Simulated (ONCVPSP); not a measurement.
Plane-wave convergence, ONCV potential for Li

- Element: lithium (Li)
- Generator: ONCVPSP 4.0.1
- Type: optimised norm-conserving Vanderbilt (ONCV)
- Functional: PBEsol
- Relativity: scalar-relativistic
- Frozen core: [He]
- Valence charge: 1
- Reference configuration: 2s1
- Partial waves: 2s: rc 3.55 bohr, ncon 4, nbas 7, qcut 2 1/bohr, 2 projectors, debl 3.2 Ha; p scattering state at 0.03 Ha: rc 3.00 bohr, ncon 4, nbas 7, qcut 3.3 1/bohr, local; d scattering state at 0.1 Ha: rc 3.00 bohr, ncon 3, nbas 6, qcut 2.9 1/bohr, 2 projectors, debl 1.4 Ha
- Local potential: the p channel
- Core correction: none

In the p channel the program set the typed energies aside and used 0.050 Ha.

**Question.** For each optimised wave give the share of its norm inside rc, the residual kinetic energy above qcut (Ha) and the cutoffs (Ha) for errors of 10, 1, 0.1 and 0.01 mHa per electron.

**Answer.**

```csv
wave,norm inside rc,residual KE,10 mHa,1 mHa,0.1 mHa,0.01 mHa
2s,0.468,1.5e-04,0.2,1.2,2.6,8.3
s projector 2,0.237,3.3e-01,12.6,14.8,21.3,36.5
p projector 1,0.563,1.7e-05,1.8,3.5,4.8,6.1
d projector 1,0.037,6.7e-07,0.4,0.8,1.6,2.9
d projector 2,0.232,1.2e-03,2.9,4.6,10.7,19.5
```

The occupied waves need 1.2 Ha and 2.6 Ha for 1 and 0.1 mHa. The cutoffs count occupied waves only; projector 2 of the s channel, the hardest unoccupied one, needs 15 Ha at the loose tolerance. 1 of 2 tests not solved or not reliable.

Timing: the ONCVPSP run behind this needed 5 s of wall time on one thread (processor not recorded).
